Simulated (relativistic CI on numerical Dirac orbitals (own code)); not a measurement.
# Electric-dipole lines of At⁷⁴⁺

These numbers are calculated, not measured: Dirac-Coulomb-Breit CI, orbitals from a KLI potential per configuration, a model potential for QED, unscaled Slater integrals (own radial code, finite nucleus).

CI space (outside the closed core [Ne]): 3s, 3p, 3d, 4s, 4p, 4d, 4f, 5s, 5p, 5d, 5f, 5g, 6s, 6p, 6d. Levels of other configurations are missing.

| λ vac (Å) | Lower | Upper | A (s⁻¹) | gf | Branching (%) |
| --- | --- | --- | --- | --- | --- |
| 1.7960 | 3p 2P°_3/2 [3] | 6d 2D_5/2 [26] | 6.61e+13 | 1.92e-01 | 60.6 |
| 1.8678 | 3p 2P°_1/2 [2] | 5d 2D_3/2 [16] | 9.63e+13 | 2.01e-01 | 61.9 |
| 2.0852 | 3p 2P°_3/2 [3] | 5d 2D_5/2 [17] | 1.15e+14 | 4.49e-01 | 71.2 |
| 2.1579 | 3d 2D_3/2 [4] | 5f 2F°_5/2 [18] | 1.54e+14 | 6.47e-01 | 62.4 |
| 2.2136 | 3d 2D_5/2 [5] | 5f 2F°_7/2 [19] | 1.55e+14 | 9.12e-01 | 65.5 |
| 2.5011 | 3s 2S_1/2 [1] | 4p 2P°_3/2 [8] | 6.04e+13 | 2.26e-01 | 73.6 |
| 2.5612 | 3p 2P°_1/2 [2] | 4d 2D_3/2 [9] | 1.64e+14 | 6.46e-01 | 79.5 |
| 2.6612 | 3s 2S_1/2 [1] | 4p 2P°_1/2 [7] | 1.25e+14 | 2.66e-01 | 77.5 |
| 2.9645 | 3p 2P°_3/2 [3] | 4d 2D_5/2 [10] | 2.20e+14 | 1.74e+00 | 99.3 |
| 3.0144 | 3p 2P°_3/2 [3] | 4d 2D_3/2 [9] | 3.94e+13 | 2.15e-01 | 19.1 |
| 3.0969 | 3d 2D_3/2 [4] | 4f 2F°_5/2 [11] | 4.36e+14 | 3.76e+00 | 93.2 |
| 3.2006 | 3d 2D_5/2 [5] | 4f 2F°_7/2 [12] | 4.48e+14 | 5.51e+00 | 99.7 |
| 3.2262 | 3d 2D_5/2 [5] | 4f 2F°_5/2 [11] | 2.96e+13 | 2.77e-01 | 6.3 |
| 3.3982 | 3p 2P°_3/2 [3] | 4s 2S_1/2 [6] | 1.03e+14 | 3.57e-01 | 76.3 |
| 4.3137 | 4p 2P°_3/2 [8] | 6d 2D_5/2 [26] | 2.73e+13 | 4.56e-01 | 25.0 |
| 5.5833 | 4s 2S_1/2 [6] | 5p 2P°_3/2 [15] | 1.23e+13 | 2.31e-01 | 17.4 |
| 5.6889 | 4p 2P°_1/2 [7] | 5d 2D_3/2 [16] | 2.77e+13 | 5.37e-01 | 17.8 |
| 5.9871 | 4s 2S_1/2 [6] | 5p 2P°_1/2 [14] | 2.74e+13 | 2.95e-01 | 21.5 |
| 6.4679 | 4p 2P°_3/2 [8] | 5d 2D_5/2 [17] | 4.33e+13 | 1.63e+00 | 26.8 |
| 6.6867 | 4d 2D_3/2 [9] | 5f 2F°_5/2 [18] | 7.68e+13 | 3.09e+00 | 31.1 |
| 6.8854 | 4d 2D_5/2 [10] | 5f 2F°_7/2 [19] | 8.16e+13 | 4.64e+00 | 34.4 |
| 7.0413 | 4f 2F°_5/2 [11] | 5g 2G_7/2 [20] | 1.32e+14 | 7.87e+00 | 94.9 |
| 7.1276 | 4f 2F°_7/2 [12] | 5g 2G_9/2 [21] | 1.35e+14 | 1.03e+01 | 98.4 |
| 7.5176 | 4p 2P°_3/2 [8] | 5s 2S_1/2 [13] | 3.37e+13 | 5.70e-01 | 31.5 |
| 7.7182 | 4d 2D_3/2 [9] | 5p 2P°_1/2 [14] | 1.71e+13 | 3.06e-01 | 13.4 |
| 10.659 | 5p 2P°_1/2 [14] | 6d 2D_3/2 [25] | 7.23e+12 | 4.93e-01 | 6.7 |
| 11.990 | 5p 2P°_3/2 [15] | 6d 2D_5/2 [26] | 1.25e+13 | 1.61e+00 | 11.4 |
| 13.058 | 3p 2P°_1/2 [2] | 3d 2D_3/2 [4] | 5.00e+12 | 5.11e-01 | 99.7 |
| 13.359 | 3s 2S_1/2 [1] | 3p 2P°_3/2 [3] | 6.60e+12 | 7.07e-01 | 100.0 |
| 13.573 | 5d 2D_5/2 [17] | 6p 2P°_3/2 [24] | 4.54e+12 | 5.01e-01 | 8.6 |
| 14.067 | 5p 2P°_3/2 [15] | 6s 2S_1/2 [22] | 1.33e+13 | 7.88e-01 | 17.5 |
| 14.356 | 5d 2D_3/2 [16] | 6p 2P°_1/2 [23] | 8.05e+12 | 4.98e-01 | 8.9 |
| 32.441 | 4p 2P°_1/2 [7] | 4d 2D_3/2 [9] | 1.40e+12 | 8.82e-01 | 0.7 |
| 32.457 | 3p 2P°_3/2 [3] | 3d 2D_5/2 [5] | 4.06e+11 | 3.85e-01 | 99.6 |
| 32.587 | 4s 2S_1/2 [6] | 4p 2P°_3/2 [8] | 1.57e+12 | 1.00e+00 | 1.9 |
| 64.947 | 5s 2S_1/2 [13] | 5p 2P°_3/2 [15] | 5.09e+11 | 1.29e+00 | 0.7 |
| 64.967 | 5p 2P°_1/2 [14] | 5d 2D_3/2 [16] | 4.78e+11 | 1.21e+00 | 0.3 |
| 80.896 | 4p 2P°_3/2 [8] | 4d 2D_5/2 [10] | 1.12e+11 | 6.62e-01 | 0.1 |
| 110.64 | 4d 2D_3/2 [9] | 4f 2F°_5/2 [11] | 2.66e+10 | 2.92e-01 | 0.0 |
| 113.90 | 6s 2S_1/2 [22] | 6p 2P°_3/2 [24] | 2.01e+11 | 1.56e+00 | 0.4 |
| 114.10 | 6p 2P°_1/2 [23] | 6d 2D_3/2 [25] | 1.94e+11 | 1.52e+00 | 0.2 |
| 161.55 | 5p 2P°_3/2 [15] | 5d 2D_5/2 [17] | 3.88e+10 | 9.11e-01 | 0.0 |
| 217.64 | 5d 2D_3/2 [16] | 5f 2F°_5/2 [18] | 1.24e+10 | 5.30e-01 | 0.0 |
| 282.82 | 6p 2P°_3/2 [24] | 6d 2D_5/2 [26] | 1.59e+10 | 1.15e+00 | 0.0 |
| 334.80 | 5d 2D_5/2 [17] | 5f 2F°_7/2 [19] | 3.68e+09 | 4.94e-01 | 0.0 |

Terms are leading LS components. Brackets give the number of a level in order of energy, since labels repeat. The list gives strong lines, with weight on those to low levels, without lines whose two gauges differ by over a factor of 2.5. Levels whose partners in the same complex of configurations lie outside the list can be far off, and so can their lines. Rates are taken at the computed energies, electric ones in the length gauge.

At this charge energies of transitions that change n are usually good to better than 1 %, and those within a shell (Δn = 0) to a few per cent.

From the table, what is the radiative lifetime of 6d 2D_5/2?

The listed rates from this level add up to about 1.06e+14 s⁻¹, 97 % of its decay; with all channels τ = 9.17e-15 s.

The run behind this took 0.57 s (wall time) on one thread (processor not recorded).
